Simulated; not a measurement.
Results of a calculation; reference values are marked as such.
Ionisation ladder of gadolinium, from Gd I to Gd IV. Each ion is in the ground configuration listed by NIST, and IE = E(next ion) - E(this ion). Code: a radial shooting solver on a logarithmic mesh with Libxc functionals. Model: Dirac Kohn-Sham, LDA (Slater exchange, Perdew-Wang correlation), spin-unpolarised, spherical densities, finite nucleus; open shells fill j = l - 1/2 first; Fermi nuclear charge, rms radius 5.1569 fm.

species,configuration,E (hartree),"IE, Delta-SCF (eV)",<r> HOMO (bohr),"IE, NIST (eV)",kind,error (eV)
Gd I,[Xe] 4f7 5d1 6s2,-11271.7528,6.821,2.78,6.150,exp.,+0.671
Gd II,[Xe] 4f7 5d1 6s1,-11271.5021,12.334,2.53,12.08,semi-emp.,+0.258
Gd III,[Xe] 4f7 5d1,-11271.0488,20.238,2.33,20.54,semi-emp.,-0.302
Gd IV,[Xe] 4f7,-11270.3051,43.201,0.858,44.4,semi-emp.,-1.239

Reference values: NIST Atomic Spectra Database (exp. = measured, semi-emp. = semi-empirical, theory = theoretical value adopted there). Errors are taken from the NIST values before rounding. The ionisation energy per charge of the ion left behind rises most, in proportion, at Gd IV ([Xe] 4f7), from 6.746 to 10.800 eV. Against the entries that are not theoretical the mean signed error is +2.2 % and the largest +10.9 %. Spin polarisation and multiplet splitting are left out, so open shells lie too high by an amount that depends on their filling.

Beside tabulated values, note that spin-unpolarised runs miss the spin-polarisation part of the exchange energy of open shells. No tabulated value is given for the 4+ ions of Nd, Pm and Eu to Yb, where it belongs to another shell than the one emptied here.

Run times: 5 timed runs behind this took 0.1 to 2.5 s of wall time each (median 0.11 s), on one thread (processor not recorded).
